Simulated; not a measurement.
A set of 12 reactions (group exchange), with CCSD(T)/CBS values in kJ/mol:

| reaction | ΔE |
| --- | --- |
| `CCOC(=O)CCCCl` + `C=C` → `C=CC(=O)OCC` + `CCCCl` | -5.3 |
| `OB(O)[Te][SiH3]` + `CC(=N)CCl` → `C[SiH2][Te]B(O)O` + `N=CCCl` | -24.6 |
| `C=CN(C)[SiH3]` + `CSCN` → `NCS[SiH3]` + `C=CN(C)C` | 24.7 |
| `BC[SiH2][NH][AlH2]` + `C=C=NCS` → `BC[SiH2]N=C=C` + `[AlH2][NH]CS` | 1.7 |
| `CSC(O)[SiH3]` + `CCBr` → `[SiH3]CCBr` + `CSCO` | -19.1 |
| `B[Si](B)(C)[SiH3]` + `FC(F)Br` → `BC(F)Br` + `B[Si](C)(F)[SiH3]` | -186.4 |
| `OB(O)BS` + `COC=O` → `O=CB(O)O` + `COBS` | -96.7 |
| `CB[TeH]` + `NCOCN` → `NCB[TeH]` + `COCN` | 49.5 |
| `S[SiH2][SeH]` + `[InH3]` → `[SeH][InH2]` + `[SiH3]S` | -64.6 |
| `Cl[SiH2]C#C[SiH2]Cl` + `N#CCOCF` → `F[SiH](Cl)C#C[SiH2]Cl` + `COCC#N` | -200.8 |
| `FB1CC1` + `[CH3][GaH][CH2]F` → `[CH3][GaH][B]1CC1` + `FCF` | 130.4 |
| `CBC(F)S` + `CB(N)[SiH3]` → `CBB(C)[SiH3]` + `NC(F)S` | 205.2 |

Calculated with an electronic-structure code (gas phase, PBE0-D4/def2-TZVP geometries, no zero-point term in ΔE). CBS: MP2 limit from def2 TZ/QZ plus the TZ coupled-cluster correction, frozen cores. This one scheme is used for every species. Functionals use def2-TZVPP. B3LYP here is the variant with VWN-RPA as its local correlation; programs differ in this. Elements past krypton have def2 core potentials. For Br, Ga, In, Se, Te outer-core shells are correlated without core-valence functions, which leaves a few kJ/mol of doubt a bond. Scalar relativity is left out up to krypton. Each species was taken in one conformer, which may not be the lowest. Close contacts that the SMILES don't draw, and that count in the energies: H···B 1.31 Å in `B[Si](B)(C)[SiH3]`; Br···B 2.28 Å in `BC(F)Br`; S···B 2.17 Å in `CBC(F)S`.

Q: Give the mean, mean absolute and largest difference (level minus CCSD(T)/CBS, kJ/mol) for: PBE-D4, B3LYP-D4, ωB97M-V, r2SCAN, PBE0, MP2/def2-TZVPP, SCS-MP2/def2-TZVPP, CCSD/def2-TZVPP, CCSD(T)/def2-TZVPP, HF/def2-QZVPP, SCS-MP2/def2-QZVPP, HF/CBS(def2), MP2/CBS(def2), CCSD/CBS(def2). (Estimate.)

A: The calculation gave: 
```tsv
level	mean	mean absolute	largest
PBE-D4	6.6	11.6	62.2
B3LYP-D4	-0.5	3.6	7.5
ωB97M-V	2.4	3.0	12.5
r2SCAN	3.0	7.4	34.9
PBE0	3.3	8.8	38.5
MP2/def2-TZVPP	2.0	3.6	13.9
SCS-MP2/def2-TZVPP	-0.9	2.4	-12.2
CCSD/def2-TZVPP	-1.6	3.0	-16.2
CCSD(T)/def2-TZVPP	1.0	1.9	4.9
HF/def2-QZVPP	-14.2	16.0	-118.8
SCS-MP2/def2-QZVPP	-1.6	3.1	-15.7
HF/CBS(def2)	-14.2	16.0	-119.1
MP2/CBS(def2)	1.0	4.0	10.8
CCSD/CBS(def2)	-2.6	2.9	-19.6
```

The largest T1 diagnostic in the set is 0.015, for `COC=O` (customary mark 0.02).

CCSD(T)/CBS is a level of theory with its own doubt, and the functionals carry their triple-zeta basis error, so these figures describe this set and don't rank the functionals.

Wall times of runs on species here (4 to 20 atoms): PBE-D4/def2-TZVPP single point (48 runs), 0.5 to 6 s each on 2 to 4 threads, plus one NVIDIA H100 GPU for 4 of the runs; B97M-V/def2-TZVPP single point (32 runs), 1.3 to 17 s each on 2 to 4 threads, plus one NVIDIA H100 GPU for one of the runs; CCSD(T)/def2-QZVPP single point (7 runs), 7 s to 2.8 min each on 2 threads, plus one NVIDIA H100 GPU for 5 of the runs; PBE0-D4/def2-TZVP vibrational analysis (32 runs), 7 s to 5.5 min each on 2 to 4 threads, plus one NVIDIA H100 GPU for one of the runs. They ran on various AMD EPYC, Arm Neoverse and Intel Xeon processors (where recorded). Some hosts and some GPUs were shared, so the times are rough. The program was a development build.
